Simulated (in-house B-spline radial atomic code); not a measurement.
Results of a calculation; reference values are marked as such.
# C6 from the polarisability at imaginary frequency: Ra2+

HSE06 linear response of the closed shell [Xe] 4f14 5d10 6s2 6p6, from an all-electron radial atomic-structure program (B-spline basis); scalar-relativistic (spin-free one-electron X2C), finite nucleus, no spin-orbit coupling; shells from n = 4 respond.

The dispersion coefficient of two like species is C6 = (3/π) ∫ α(iu)² du from 0 to ∞.

```csv
u (hartree),α(iu) (bohr³)
0,13.61
0.156,13.1
0.364,11.28
0.624,8.621
1.04,5.543
1.56,3.511
2.34,2.115
3.64,1.171
5.2,0.7006
7.79,0.3777
13,0.1685
26,0.05632
```

Question: Fit one oscillator, α(iu) = α(0)/(1 + u²/ω²), through u = 0.624 and estimate C6.

Answer: From α(0)/α(iu) − 1 = 13.61/8.621 − 1 = 0.5787, ω = u/√0.5787 = 0.8203 hartree (22.3 eV). London's formula gives C6 = (3/4) α(0)² ω = 0.75 × 13.61² × 0.8203 = 114 hartree·bohr⁶, and the oscillator holds f = α(0) ω² = 9.16 electrons, of a sum of oscillator strengths of 65.8.

Question: How does that compare with the full integral?

Answer: The program's quadrature over all excitations gives C6 = 121.9, so the single oscillator is off by -6.5 %. At the last point the fit gives α = 0.0135 against 0.0563: higher excitations, and deeper shells where there are any, keep the true curve higher at large u.

Time and hardware: the calculation behind this took 7.2 s on one thread of Intel Xeon Platinum 8559C (Emerald Rapids). The host was shared with other jobs, which can slow a run.
